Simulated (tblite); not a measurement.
Species: C₈H₁₁FO.
SMILES with atom numbers: `[CH2:1]=[CH:2][C@@:3]1([CH3:4])[CH2:5][C@@:6]1([CH3:7])[C:8](=[O:9])[F:10]` (hydrogens: H11, H12 on C1; H13 on C2; H14, H15, H16 on C4; H17, H18 on C5; H19, H20, H21 on C7)

Cartesian coordinates in Å at the GFN2-xTB level; atoms count from 1:
```
atom  x, y, z in Å
C1     2.366   -1.058    0.775
C2     1.493   -0.071    0.862
C3     0.498    0.308   -0.173
C4     0.576    1.783   -0.512
C5     0.049   -0.666   -1.204
C6    -0.916   -0.319   -0.088
C7    -2.143    0.527   -0.344
C8    -1.062   -1.354    0.938
O9    -0.381   -2.295    1.173
F10   -2.170   -1.139    1.723
H11    3.062   -1.262    1.569
H12    2.424   -1.704   -0.084
H13    1.479    0.565    1.739
H14    1.615    2.052   -0.691
H15    0.207    2.387    0.315
H16    0.004    2.025   -1.403
H17    0.456   -1.665   -1.183
H18   -0.192   -0.303   -2.192
H19   -2.319    1.214    0.482
H20   -2.035    1.102   -1.258
H21   -3.019   -0.111   -0.446
```

All values are computed: GFN2-xTB (tblite) harmonic vibrations without scaling, gas phase. Errors from tens to a few hundred cm⁻¹ against measured bands are possible. One conformer, not necessarily the lowest.

Harmonic wavenumbers (cm⁻¹): 30.8, 70.3, 117.9, 124.7, 151.8, 171.8, 236.3, 265.0, 304.2, 326.0, 363.9, 401.6, 452.2, 524.2, 569.6, 623.3, 701.9, 727.7, 738.2, 859.8, 901.8, 910.2, 926.9, 948.2, 982.9, 1015.5, 1018.2, 1040.1, 1067.2, 1071.8, 1084.4, 1201.5, 1242.2, 1279.7, 1304.4, 1377.7, 1405.9, 1414.4, 1419.7, 1457.9, 1475.7, 1485.0, 1492.4, 1503.7, 1709.6, 1828.7, 3020.4, 3024.0, 3031.3, 3034.1, 3043.8, 3054.5, 3064.8, 3090.0, 3108.5, 3116.1, 3139.5.

A = 1712, B = 1318, C = 912.1 MHz; mass 142.079 u (most abundant isotopes); point group C1, symmetry number 1.

**Question.** Zero-point energy?

**Answer.** ½Σν̃ = 37027 cm⁻¹ = 105.87 kcal/mol.

**Question.** Give the ideal-gas entropy at 298.15 K and 1 bar in the rigid-rotor, harmonic-oscillator model (classical rotation).

**Answer.** Translation 40.79, rotation 29.44, vibration 34.00: S = 104.2 cal/(mol K).

**Question.** And Cp and H(298.15 K) − H(0)?

**Answer.** Cp = 42.72 cal/(mol K), of which vibrations give 34.77 (their classical limit is 57 R = 113.3); H(298.15 K) − H(0) = 7.66 kcal/mol without the zero-point energy, 5.29 from vibrations.

**Question.** How do the functions run with temperature in this model?

**Answer.** 
```csv
T (K),S (cal/(mol K)),Cp (cal/(mol K)),H − H(0) (kcal/mol),G − H(0) (kcal/mol),ln q(vib)
100,71.8,20.6,1.39,-5.79,2.16
200,89.5,31.7,4.01,-13.89,5.21
300,104.5,42.9,7.74,-23.61,8.23
500,131.4,63.1,18.44,-47.25,14.15
800,165.7,82.7,40.58,-91.99,22.57
1000,185.1,91.1,58.01,-127.11,27.78
```

q(vib) and H(0) count from the zero-point level.

**Question.** Blend soft modes into free rotors: weight 1/[1 + (100 cm⁻¹/ν̃)⁴] for the oscillator and the rest for a rotor with moment μB/(μ + B), μ = h/(8π²ν), B = 10⁻⁴⁴ kg m². What vibrational entropy results?

**Answer.** 31.23 cal/(mol K) in place of 34.00, which changes −T·S at 298.15 K by +0.83 kcal/mol.

**Question.** What must be added to the electronic energy to get the Gibbs energy at 298.15 K and 1 bar?

**Answer.** ZPE + [H(298.15 K) − H(0)] − T·S = 105.87 + 7.66 − 31.08 = 82.45 kcal/mol.

**Question.** Which modes carry the vibrational entropy at 298.15 K?

**Answer.** 30.8 cm⁻¹: 5.78; 70.3 cm⁻¹: 4.14; 117.9 cm⁻¹: 3.13; 124.7 cm⁻¹: 3.03; 151.8 cm⁻¹: 2.65; 171.8 cm⁻¹: 2.42 cal/(mol K); the other 51 give 12.86 together.

Hindered rotation and anharmonicity are outside this model. Other conformers, if any are populated, would add a mixing term that is left out. The structure is chiral; the term R ln 2 for an equal mix with its mirror image is left out.
